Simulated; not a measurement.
Program: an electronic-structure code. Geometries: PBE0-D4/def2-TZVP. ΔE: electronic, gas phase. CCSD(T)/CBS adds triple-zeta CCSD(T) − MP2 to the extrapolated MP2 energy (def2 sets, frozen cores). This one scheme is used for every species. DFT in def2-TZVPP. One conformer a species, not always the lowest.

Reaction (substitution at a C–Si bond): `FC[SiH](S)Cl` + `NBO` → `NBOCF` + `S[SiH2]Cl`

| level | ΔE (kJ/mol) |
| --- | --- |
| PBE-D4 | 31.1 |
| PBE0-D4 | 29.5 |

Q: What does CCSD(T)/CBS give? (An estimate is asked.)

A: the program gave: +31.1 kJ/mol. The listed levels differ from it by 0.0, -1.6 kJ/mol.

Largest T1 diagnostic among the species: 0.012.

The D4 term adds +4.9 kJ/mol with B3LYP and +2.7 kJ/mol with PBE0; it sums over pairs of atoms, weighted by their polarisabilities, and B3LYP, whose exchange is more repulsive, gets the larger term. In def2-TZVPP, CCSD(T) changes the Hartree–Fock value by +15.1 kJ/mol (the triples alone add +1.1 kJ/mol) and MP2 changes it by +19.8 kJ/mol.

B3LYP here is the variant with VWN-RPA as its local correlation; programs differ in this.

CCSD(T)/CBS has its own doubt, a few kJ/mol and more with outer-core shells, so smaller differences from it don't rank the levels.

Wall-clock times of runs on species here (6 to 10 atoms): PBE-D4/def2-TZVPP single point (4 runs), 1.5 to 2.4 s each on 2 to 4 threads; PBE0-D4/def2-TZVP vibrational analysis (2 runs), 44 to 62 s each on 2 threads. They ran on Arm Neoverse V1 or Arm Neoverse V2 (where recorded). Some hosts were shared, and the program was a development build.
